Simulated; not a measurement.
Computed with an electronic-structure code on PBE0-D4/def2-TZVP structures; ΔE is electronic, products minus reactants. CCSD(T)/CBS adds triple-zeta CCSD(T) − MP2 to the extrapolated MP2 energy (def2 sets, frozen cores). This one scheme is used for every species. Triplets are unrestricted, without spin–orbit coupling. Each species was taken in one conformer, which may not be the lowest.

`BCB(C)C` → `BCBC` + `[CH2]` (triplet)  (formal loss of a carbene)

| species | MP2/def2-TZVPP energy (Eh) |
| --- | --- |
| `BCB(C)C` | -169.59154 |
| `BCBC` | -130.34937 |
| `[CH2]` (triplet) | -39.05595 |

Problem. Work out ΔE.

Solution. ΔE = (-130.34937) + (-39.05595) − (-169.59154) = 0.18622 Eh = +488.9 kJ/mol. CCSD(T)/CBS gives +486.4 kJ/mol.

Largest T1 diagnostic among the species: 0.011.

From PBE to PBE0 (25 % exact exchange), in def2-TZVPP and without D4, ΔE moves by −8.0 kJ/mol. The D4 term adds +11.7 kJ/mol with B3LYP and +6.5 kJ/mol with PBE0; it sums over pairs of atoms, weighted by their polarisabilities, and B3LYP, whose exchange is more repulsive, gets the larger term. In def2-TZVPP, CCSD(T) changes the Hartree–Fock value by +142.9 kJ/mol (the triples alone add +11.8 kJ/mol) and MP2 changes it by +157.0 kJ/mol.

B3LYP here is the variant with VWN-RPA as its local correlation; programs differ in this.

Wall-clock times of runs on species here (3 to 15 atoms): PBE0-D4/def2-TZVPP single point (3 runs), 0.5 to 4 s each; CCSD(T)/def2-TZVPP single point (3 runs), 1 s to 15 min each. They ran on 2 to 4 threads of AMD EPYC 7R13 or Arm Neoverse V1. The hosts were shared, and the program was a development build.
